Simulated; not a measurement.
Reactions of `[F][Sn][N]([SiH3])[SiH3]`.

Gas-phase electronic energies from the program, PBE0-D4/def2-TZVP geometries. CCSD(T)/CBS is the MP2 limit (def2-TZVPP, def2-QZVPP) plus CCSD(T) − MP2 in def2-TZVPP, frozen cores. This one scheme is used for every species. Functionals use def2-TZVPP. def2 core potentials past Kr. For Br, Ge, Mg, Sn outer-core shells are correlated without core-valence functions, which leaves a few kJ/mol of doubt a bond. Scalar relativity is left out up to krypton. Each species was taken in one conformer, which may not be the lowest.

```
                                                                                       reaction  CCSD(T)/CBS(def2) (eV)
                 `[F][Sn][N]([SiH3])[SiH3]` + `BC(C)C` → `C[CH](C)[Sn][F]` + `BN([SiH3])[SiH3]`                   -0.19
    `[F][Sn][N]([SiH3])[SiH3]` + `C[SiH]1N=C1N` → `[NH2][Sn][N]([SiH3])[SiH3]` + `C[SiH]1N=C1F`                       ?
                            `[F][Sn][N]([SiH3])[SiH3]` + NH₃ → `[NH2][Sn][F]` + `[SiH3]N[SiH3]`                    0.28
      `[F][Sn][N]([SiH3])[SiH3]` + `C[S][Ge][OH]` → `C[S][Sn][F]` + `[OH][Ge][N]([SiH3])[SiH3]`                   -0.05
    `[F][Sn][N]([SiH3])[SiH3]` + `[CH3][Ge][Cl]` → `[CH3][Sn][F]` + `[SiH3][N]([SiH3])[Ge][Cl]`                       ?
    `[F][Sn][N]([SiH3])[SiH3]` + `[NH2][Mg][Cl]` → `[NH2][Sn][F]` + `[SiH3][N]([SiH3])[Mg][Cl]`                   -0.16
                             `[F][Sn][N]([SiH3])[SiH3]` + HCl → `[F][Sn][Cl]` + `[SiH3]N[SiH3]`                   -0.65
`[F][Sn][N]([SiH3])[SiH3]` + `C[CH2][Zn][CH3]` → `C[CH2][Sn][F]` + `[CH3][Zn][N]([SiH3])[SiH3]`                    0.27
       `[F][Sn][N]([SiH3])[SiH3]` + `O[SiH](F)CF` → `[OH][Sn][N]([SiH3])[SiH3]` + `FC[SiH](F)F`                       ?
                `[F][Sn][N]([SiH3])[SiH3]` + `[SiH]Br` → `[F][Sn][Br]` + `[SiH]N([SiH3])[SiH3]`                   -0.64
```

(1) Fill in the missing values. (An estimate is asked.)

Largest T1 diagnostic: 0.017, for `[NH2][Sn][F]`.

Results:

(1) Computed: `[F][Sn][N]([SiH3])[SiH3]` + `C[SiH]1N=C1N` → `[NH2][Sn][N]([SiH3])[SiH3]` + `C[SiH]1N=C1F`: +1.30 eV; `[F][Sn][N]([SiH3])[SiH3]` + `[CH3][Ge][Cl]` → `[CH3][Sn][F]` + `[SiH3][N]([SiH3])[Ge][Cl]`: +0.03 eV; `[F][Sn][N]([SiH3])[SiH3]` + `O[SiH](F)CF` → `[OH][Sn][N]([SiH3])[SiH3]` + `FC[SiH](F)F`: +0.08 eV.

Wall times of runs on species here (2 to 14 atoms): PBE0-D4/def2-TZVPP single point (29 runs), 0.2 to 11 s each on 2 to 4 threads, plus one NVIDIA H100 GPU for one of the runs; MP2/def2-QZVPP single point (21 runs), 3.8 to 64 s each on 2 to 4 threads; PBE0-D4/def2-TZVP relaxation (29 runs), 0.65 s to 2 min each on 2 to 4 threads, plus one NVIDIA H100 GPU for 4 of the runs; CCSD(T)/def2-TZVPP single point (27 runs), 0.25 s to 11 min each on 2 to 4 threads, plus one NVIDIA H100 GPU for 3 of the runs. They ran on various AMD EPYC, Arm Neoverse and Intel Xeon processors (where recorded). Some hosts and some GPUs were shared, and the program was a development build.
